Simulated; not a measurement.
`FCc1ccccc1` and `Cc1ccccc1` differ in one atom or group.

PBE0-D4/def2-TZVP geometries, multiplicity 1. Each molecule was computed in one conformer, which needn't be the lowest.

| property | `FCc1ccccc1` |
| --- | --- |
| size of the dipole moment (B3LYP/def2-TZVPP) / D | 1.57 |
| HOMO–LUMO gap (ωB97M-V/def2-TZVPP) / eV | 10.88 |
| HOMO energy (ωB97M-V/def2-TZVPP) / eV | -9.27 |
| HOMO energy (PBE/def2-TZVPP) / eV | -6.19 |
| HOMO–LUMO gap (B3LYP/def2-TZVPP) / eV | 6.39 |
| size of the dipole moment (PBE/def2-TZVPP) / D | 1.44 |

Give the same properties after the change, and the shifts. (An estimate is asked.)

The program gave:
```tsv
property	`Cc1ccccc1`	shift
size of the dipole moment (B3LYP/def2-TZVPP) / D	0.38	-1.19
HOMO–LUMO gap (ωB97M-V/def2-TZVPP) / eV	10.87	-0.01
HOMO energy (ωB97M-V/def2-TZVPP) / eV	-9.02	0.25
HOMO energy (PBE/def2-TZVPP) / eV	-5.98	0.21
HOMO–LUMO gap (B3LYP/def2-TZVPP) / eV	6.39	0.00
size of the dipole moment (PBE/def2-TZVPP) / D	0.40	-1.04
```

Dipoles are sizes alone; their direction can turn.

B3LYP here is the variant with VWN-RPA as its local correlation; programs differ in this.

Positive LUMOs are unbound, so they and the gaps depend on the basis.

Wall times of runs on species here: PBE0-D4/def2-TZVP vibrational analysis (2 runs), 3.3 to 10 min each. They ran on 2 to 4 threads of AMD EPYC 7R13 or Arm Neoverse V1, plus one NVIDIA H100 GPU for one of the runs. Shared hosts and GPUs; development build.
